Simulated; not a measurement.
Results of a calculation; reference values are marked as such.
Ionisation ladder of curium, from Cm LXXXIX to Cm XCVI. Each ion is in the ground configuration listed by NIST, and IE = E(next ion) - E(this ion), with E = 0 for the bare nucleus. Level of theory: Dirac Kohn-Sham, PBE, spin-unpolarised, spherical densities, point nucleus; open shells are shared between the two j in proportion to 2j + 1 (a radial shooting solver on a logarithmic mesh with Libxc functionals).

[
 {"species": "Cm LXXXIX", "configuration": "[He] 2s2 2p4", "E (hartree)": "-17938.5673", "IE, Delta-SCF (eV)": "30430", "<r> HOMO (bohr)": "0.0517", "IE, NIST (eV)": "28700", "kind": "theory", "error (eV)": "+1729.6"},
 {"species": "Cm XC", "configuration": "[He] 2s2 2p3", "E (hartree)": "-16820.2999", "IE, Delta-SCF (eV)": "30918", "<r> HOMO (bohr)": "0.0515", "IE, NIST (eV)": "29100", "kind": "theory", "error (eV)": "+1817.6"},
 {"species": "Cm XCI", "configuration": "[He] 2s2 2p2", "E (hartree)": "-15684.0975", "IE, Delta-SCF (eV)": "31406", "<r> HOMO (bohr)": "0.0512", "IE, NIST (eV)": "34600", "kind": "theory", "error (eV)": "-3193.9"},
 {"species": "Cm XCII", "configuration": "[He] 2s2 2p1", "E (hartree)": "-14529.9439", "IE, Delta-SCF (eV)": "31894", "<r> HOMO (bohr)": "0.0510", "IE, NIST (eV)": "35200", "kind": "theory", "error (eV)": "-3306.2"},
 {"species": "Cm XCIII", "configuration": "[He] 2s2", "E (hartree)": "-13357.8700", "IE, Delta-SCF (eV)": "36204", "<r> HOMO (bohr)": "0.0510", "IE, NIST (eV)": "36000", "kind": "theory", "error (eV)": "+204.3"},
 {"species": "Cm XCIV", "configuration": "[He] 2s1", "E (hartree)": "-12027.3879", "IE, Delta-SCF (eV)": "36636", "<r> HOMO (bohr)": "0.0508", "IE, NIST (eV)": "36493", "kind": "theory", "error (eV)": "+143.4"},
 {"species": "Cm XCV", "configuration": "[He]", "E (hartree)": "-10681.0251", "IE, Delta-SCF (eV)": "144461", "<r> HOMO (bohr)": "0.0127", "IE, NIST (eV)": "143311", "kind": "theory", "error (eV)": "+1150.2"},
 {"species": "Cm XCVI", "configuration": "1s1", "E (hartree)": "-5372.1751", "IE, Delta-SCF (eV)": "146184", "<r> HOMO (bohr)": "0.0127", "IE, NIST (eV)": "145740", "kind": "theory", "error (eV)": "+444.2"}
]

Reference values: NIST Atomic Spectra Database (exp. = measured, semi-emp. = semi-empirical, theory = theoretical value adopted there). Errors are taken from the NIST values before rounding. The ionisation energy per charge of the ion left behind rises most, in proportion, at Cm XCV ([He]), from 389.75 to 1520.6 eV. Spin polarisation and multiplet splitting are left out, so open shells lie too high by an amount that depends on their filling. Sharing an open shell by 2j + 1 raises it above the true ground level by a part of the spin-orbit splitting, which enters the differences from NIST. Nuclear size, the Breit interaction and QED, all absent here, shift the 1s and 2s values of heavy ions.

Beside tabulated values, note that spin-unpolarised runs miss the spin-polarisation part of the exchange energy of open shells.

Time and hardware: 8 timed runs behind this took 0.01 to 0.03 s of wall time each (median 0.01 s), on one thread (processor not recorded).
